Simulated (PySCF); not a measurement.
Someone meant to run B3LYP/6-31G, IEF-PCM(water) run with PySCF on CH$_{7}$GaO (SMILES O.[CH3][GaH2]), singlet, at a GFN2-xTB geometry (such geometries of metal compounds can be far from the true shape).

Here is a job for PySCF.
```python
from pyscf import gto, scf, dft, solvent

mol = gto.Mole()
mol.atom = '''
    Ga    0.409812   -0.202989   -0.125887
    H     1.137772   -0.922036    1.059729
    H     1.385254    0.740739   -0.917171
    C    -1.307801   -0.859214   -0.934327
    H    -1.798822   -0.077628   -1.523936
    H    -2.011039   -1.179088   -0.158908
    H    -1.158458   -1.712667   -1.602145
    O    -0.264847    1.358216    1.225515
    H    -0.717660    2.172514    0.976730
    H     0.424355    1.560367    1.870043
'''
mol.basis = '6-31g'
mol.charge = 0
mol.spin = 0
mol.verbose = 4
mol.build()

mf = dft.RKS(mol)
mf.xc = 'b3lyp'
mf.PCM()
mf.kernel()
```

What the program printed (banner, timings and long lists left out):

```
PySCF version 2.14.0

[INPUT] verbose = 4
[INPUT] num. atoms = 10
[INPUT] num. electrons = 52
[INPUT] charge = 0
[INPUT] spin (= nelec alpha-beta = 2S) = 0
[INPUT] symmetry False subgroup None
[INPUT] Mole.unit = angstrom
[INPUT] Symbol           X                Y                Z      unit          X                Y                Z       unit  Magmom
[INPUT]  1 Ga     0.409812000000  -0.202989000000  -0.125887000000 AA    0.774432442560  -0.383593616299  -0.237891952643 Bohr   0.0
[INPUT]  2 H      1.137772000000  -0.922036000000   1.059729000000 AA    2.150077472199  -1.742395516989   2.002597576259 Bohr   0.0
[INPUT]  3 H      1.385254000000   0.740739000000  -0.917171000000 AA    2.617750672958   1.399793839784  -1.733201999393 Bohr   0.0
[INPUT]  4 C     -1.307801000000  -0.859214000000  -0.934327000000 AA   -2.471385715432  -1.623679142392  -1.765622140787 Bohr   0.0
[INPUT]  5 H     -1.798822000000  -0.077628000000  -1.523936000000 AA   -3.399280926842  -0.146695659598  -2.879821671365 Bohr   0.0
[INPUT]  6 H     -2.011039000000  -1.179088000000  -0.158908000000 AA   -3.800312935819  -2.228153396761  -0.300292599002 Bohr   0.0
[INPUT]  7 H     -1.158458000000  -1.712667000000  -1.602145000000 AA   -2.189168346811  -3.236471572580  -3.027615261841 Bohr   0.0
[INPUT]  8 O     -0.264847000000   1.358216000000   1.225515000000 AA   -0.500488294913   2.566656258002   2.315887711546 Bohr   0.0
[INPUT]  9 H     -0.717660000000   2.172514000000   0.976730000000 AA   -1.356180850555   4.105456461783   1.845752197646 Bohr   0.0
[INPUT] 10 H      0.424355000000   1.560367000000   1.870043000000 AA    0.801914729590   2.948666283809   3.533869111160 Bohr   0.0

nuclear repulsion = 200.287148051976
number of shells = 35
number of NR pGTOs = 162
number of NR cGTOs = 59
basis = 6-31g
ecp = {}

******** <class 'pyscf.dft.rks.RKS'> ********
method = RKS
initial guess = minao
damping factor = 0
level_shift factor = 0
DIIS = <class 'pyscf.scf.diis.CDIIS'>
diis_start_cycle = 1
diis_space = 8
diis_damp = 0
SCF conv_tol = 1e-09
SCF conv_tol_grad = None
SCF max_cycles = 50
direct_scf = True
direct_scf_tol = 1e-13
XC library pyscf.dft.libxc version 7.1.2
    S. Lehtola, C. Steigemann, M. J. T. Oliveira, and M. A. L. Marques,  SoftwareX 7, 1–5 (2018)
XC functionals = b3lyp
    P. J. Stephens, F. J. Devlin, C. F. Chabalowski, and M. J. Frisch,  J. Phys. Chem. 98, 11623 (1994)
radial grids:
    Treutler-Ahlrichs [JCP 102, 346 (1995); DOI:10.1063/1.469408] (M4) radial grids

becke partition: Becke, JCP 88, 2547 (1988); DOI:10.1063/1.454033
pruning grids: <function nwchem_prune>
grids dens level: 3
symmetrized grids: False
atomic radii adjust function: <function treutler_atomic_radii_adjust>
small_rho_cutoff = 0
Set gradient conv threshold to 3.16228e-05
Initial guess from minao.
tot grids = 117760
init E= -2041.45392984699
  HOMO = -0.31167679379192  LUMO = -0.0530966279824274  gap/eV = 7.03632
cycle= 1 E= -2041.96175391829  delta_E= -0.508  |g|= 0.684  |ddm|= 2.56
  HOMO = -0.182182397151158  LUMO = 0.00706829074635706  gap/eV = 5.14977
cycle= 2 E= -2041.86852347296  delta_E= 0.0932  |g|= 0.963  |ddm|= 1.19
  HOMO = -0.243759508319322  LUMO = -0.0215571095964551  gap/eV = 6.04644
cycle= 3 E= -2042.06200465613  delta_E= -0.193  |g|= 0.0504  |ddm|= 0.721
  HOMO = -0.253840373081326  LUMO = -0.0174730620738148  gap/eV = 6.43188
cycle= 4 E= -2042.06241423072  delta_E= -0.00041  |g|= 0.0291  |ddm|= 0.062
  HOMO = -0.252798242631495  LUMO = -0.0173649813580519  gap/eV = 6.40647
cycle= 5 E= -2042.06262285988  delta_E= -0.000209  |g|= 0.00347  |ddm|= 0.0271
  HOMO = -0.252423377152359  LUMO = -0.0171560396435262  gap/eV = 6.40195
cycle= 6 E= -2042.06262726767  delta_E= -4.41e-06  |g|= 0.000601  |ddm|= 0.00552
  HOMO = -0.252416877612798  LUMO = -0.0171811732997464  gap/eV = 6.40109
cycle= 7 E= -2042.06262730332  delta_E= -3.56e-08  |g|= 0.000234  |ddm|= 0.000358
  HOMO = -0.252416160697044  LUMO = -0.0171898417765277  gap/eV = 6.40083
cycle= 8 E= -2042.06262730938  delta_E= -6.06e-09  |g|= 1.97e-05  |ddm|= 0.000181
  HOMO = -0.252420965624971  LUMO = -0.0171914305718861  gap/eV = 6.40092
cycle= 9 E= -2042.06262730948  delta_E= -1.05e-10  |g|= 3.4e-06  |ddm|= 3.79e-05
  HOMO = -0.252420302349189  LUMO = -0.0171906129117243  gap/eV = 6.40093
Extra cycle  E= -2042.06262730949  delta_E= -1.05e-11  |g|= 4.09e-06  |ddm|= 1.13e-05
converged SCF energy = -2042.06262730949
```

Find the mistake and give the fix.

mf.PCM() returns a new object, which wasn't kept. The run ends without an error, but with the wrong result: -2042.06263 Eh against -2042.08187 Eh for the correct input (12.07 kcal/mol). Mend: mf = mf.PCM().
```diff
 mf.xc = 'b3lyp'
-mf.PCM()
+mf = mf.PCM()
+mf.with_solvent.method = 'IEF-PCM'
+mf.with_solvent.eps = 78.3553
 mf.kernel()
```
